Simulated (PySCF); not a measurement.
A side-by-side comparison of computed properties.

First species: C5H8N2.
InChI=1S/C5H8N2/c1-2-7-5-3-4-6-7/h2,4H,1,3,5H2

Second species: C6H5F5O.
Numbering: `[O:1]=[C:2]([F:3])[C@:4]1([F:5])[CH2:6][C@@H:7]([C:8]([F:9])([F:10])[F:11])[CH2:12]1` (hydrogens: H13, H14 on C6; H15 on C7; H16, H17 on C12)

Levels: PBE0/pcSseg-1 for HOMO energy, LUMO energy and HOMO–LUMO gap. Geometries: GFN2-xTB. Each structure is a single optimised conformer of the isolated species, non-relativistic unless stated. Electronic properties by PySCF.

Dipoles, sizes and rotational constants follow the conformer. The torsions of the flexible species, by atom-mapped SMILES:
- `[O:1]=[C:2]([F:3])[C@:4]1([F:5])[CH2:6][C@@H:7]([C:8]([F:9])([F:10])[F:11])[CH2:12]1`: O1–C2–C4–F5 0°, C6–C7–C8–F9 52°

The conformers of `C=CN1CCC=N1` aren't listed.

Values for the first species:

- HOMO energy: -5.50 eV
- LUMO energy: 0.01 eV
- HOMO–LUMO gap: 5.51 eV

(1) Estimate the same properties for the second species, and the change in each.

## Answers

(1) 
```json
{"property": "HOMO energy", "first": "-5.50 eV", "second": "-9.38 eV", "second less first": "-3.88 eV"}
{"property": "LUMO energy", "first": "0.01 eV", "second": "-1.10 eV", "second less first": "-1.11 eV"}
{"property": "HOMO–LUMO gap", "first": "5.51 eV", "second": "8.28 eV", "second less first": "+2.77 eV"}
```

Of two timed runs behind this (PBE0/pcSseg-1 NMR shielding; inputs of 15 to 17 atoms), the shorter took 24 s of wall time and the longer 2.1 min, on one thread of Arm Neoverse V1 (where recorded). Some hosts were shared, so the times are rough.
